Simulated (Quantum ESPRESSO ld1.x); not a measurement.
The francium ion Fr22+, 65 electrons, occupied as [Kr] 4d10 4f14 5s2 5p3.

Calculated with ld1.x of Quantum ESPRESSO 7.5: non-relativistic Kohn-Sham, LDA (Slater exchange, VWN5 correlation), spin-unpolarised, spherical densities, point nucleus; relativity is left out, which matters for an element this heavy.

Energy parts (hartree):
part                       energy
total                 -22286.2579
kinetic                22280.4779
electron-nucleus      -51686.5977
Hartree                 7488.4750
exchange-correlation    -368.6131

Orbitals (lengths in bohr, moments of r in powers of bohr; r(90%) holds 90 % of the orbital's charge):
orbital  occ.  eigenvalue (hartree)  r(90%)
1s          2            -3302.7576  0.0309
2s          2             -581.0112   0.112
2p          6             -561.7519  0.0992
3s          2             -156.7854   0.266
3p          6             -147.4626   0.257
3d         10             -130.0218   0.232
4s          2              -51.1704   0.558
4p          6              -46.9552   0.564
4d         10              -39.1190   0.575
4f         14              -28.3466   0.586
5s          2              -23.0348    1.07
5p          3              -21.3101    1.10

The highest occupied level is 5p at -579.88 eV. Summed over all electrons, <r^2> = 9.446 bohr^2, which gives a Langevin (diamagnetic) susceptibility term of -7.48 x 10^-6 cm^3/mol. For comparison, the ionisation energy in NIST's Atomic Spectra Database is 620 eV (theoretical). In exact Kohn-Sham theory the highest level is minus the ionisation energy, but local and semilocal functionals leave it too shallow, through self-interaction and a potential that decays too fast; potentials with the right tail come closer.

Beside tabulated values, note that spin-unpolarised runs miss the spin-polarisation part of the exchange energy of open shells.

Time and hardware: the run behind this needed 1.2 s of wall time on one thread (processor not recorded).
